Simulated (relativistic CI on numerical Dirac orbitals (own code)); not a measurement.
**Ts⁹⁹⁺: q coefficients and field-shift factors**

Calculated at this level of theory: Dirac-Coulomb-Breit CI, separate exchange-only KLI orbitals for each configuration, derivatives by finite differences, unscaled Slater integrals, QED left out (own radial code, finite nucleus).

Configuration list (outside the closed core [Ne]): 3s2 3p6, 3s2 3p5 3d, 3s 3p6 3d, 3s2 3p5 4s, 3p6 3d2, 3p5 3d3, 3p5 3d2 4s. Double excitations out of closed p, d and f shells are left out; levels of such configurations are missing from the list, as are those of other unlisted configurations, and high levels can miss mixing partners.

With x = (α/α₀)² − 1 an excitation energy changes as ω = ω₀ + qx; K = 2q/ω₀ is the relative enhancement. Terms are leading LS components, so labels can repeat. The field-shift factor is F = δν/δ⟨r²⟩ for the transition from the lowest level.

Lowest level 3s2 3p6 1S_0.

| Level | ω₀ (cm⁻¹) | q (cm⁻¹) | K | F (GHz/fm²) |
| --- | --- | --- | --- | --- |
| 3s2 3p5 3d 3P°_0 | 3586066 | 511800 | 0.285 | 1590 |
| 3s2 3p5 3d 3P°_1 | 3768624 | 509500 | 0.27 | 1610 |
| 3s2 3p5 3d 3F°_3 | 3769534 | 466700 | 0.248 | 1600 |
| 3s2 3p5 3d 3D°_2 | 3847692 | 497300 | 0.259 | 1610 |
| 3s2 3p5 3d 3F°_4 | 8855103 | 5.951e+06 | 1.34 | 3710 |
| 3s2 3p5 3d 1D°_2 | 8949968 | 5.98e+06 | 1.34 | 3720 |
| 3s2 3p5 3d 3D°_3 | 9103525 | 5.985e+06 | 1.31 | 3740 |
| 3s2 3p5 3d 1P°_1 | 9526680 | 6.035e+06 | 1.27 | 3730 |
| 3s2 3p5 3d 3F°_2 | 34308694 | 5.948e+07 | 3.47 | -158000 |
| 3s2 3p5 3d 3D°_1 | 34906223 | 5.973e+07 | 3.42 | -159000 |
| 3s 3p6 3d 3D_1 | 37960991 | 5.815e+07 | 3.06 | -598000 |
| 3s 3p6 3d 3D_2 | 38077637 | 5.818e+07 | 3.06 | -598000 |
| 3s2 3p5 3d 3P°_2 | 39556866 | 6.509e+07 | 3.29 | -156000 |

At this charge energies of transitions that change n are usually good to better than 1 %, and those within a shell (Δn = 0) to a few per cent.
